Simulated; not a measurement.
One start relaxed at several levels (unnamed code in def2-TZVP; PBE unrestricted, r2SCAN unrestricted, B3LYP (VWN5) unrestricted, PBE0 unrestricted): [Al(Et)2]+, multiplicity 1.

```xyz
15

Al    -0.0896     0.0267     0.2048
C      1.5432    -0.8254     1.0037
C      1.6529    -2.3141     0.7272
H      1.5450    -0.6513     2.0574
H      2.4511    -0.2827     0.6099
H      1.6447    -2.5015    -0.3686
H      0.7345    -2.8837     1.1277
H      2.5026    -2.7069     1.1264
C     -1.7146     0.8210    -0.5588
C     -1.4421     2.2967    -1.0630
H     -2.5202     0.8688     0.1678
H     -2.0600     0.2067    -1.3701
H     -0.6948     2.3108    -1.8563
H     -1.1475     2.9599    -0.2900
H     -2.4052     2.6750    -1.5183
```
Charge +1, spin multiplicity 1.

Bonds are judged by distance (1.2 times the sum of covalent radii, 1.32 for bridging hydrogen, 1.5 where pieces are held stiffly; atoms across a flat four-ring of two O, N, S or halogen bridges, and doubly bridged s-block atoms, are not joined).

| level | first stationary point | lowering from it (kcal/mol) | final structure | point group | Al–C bonds (Å) | C–C bonds (Å) | C–H bonds (Å) | lowest mode (cm⁻¹) | rough cost (core-s, shared machine) |
|---|---|---|---|---|---|---|---|---|---|
| PBE | very flat minimum (lowest mode 8i cm⁻¹; its symmetry is not resolved) | 0.0 | same bonds, linear | C2 | 1.943 | 1.544 | 1.098 to 1.105 | 8i | 300 |
| r2SCAN | very flat minimum (lowest mode 4 cm⁻¹; its symmetry is not resolved) | 0.0 | same bonds, linear | C2 | 1.926 | 1.543 | 1.091 to 1.098 | 4 | 400 |
| B3LYP (VWN5) | very flat minimum (lowest mode 6i cm⁻¹; its symmetry is not resolved) | 0.0 | same bonds, linear | C2 | 1.936 | 1.545 | 1.091 to 1.096 | 6i | 500 |
| PBE0 | very flat minimum (lowest mode 6i cm⁻¹; its symmetry is not resolved) | 0.0 | same bonds, linear | C2 | [?] | [?] | [?] | 6i | 400 |

### Question
Estimate the withheld PBE0 entries.

### Answer

- PBE0, Al–C bonds (Å): 1.927
- PBE0, C–C bonds (Å): 1.536
- PBE0, C–H bonds (Å): 1.091 to 1.097

No other multiplicity that converged ends lower. At the end point <S²> = 0.00.
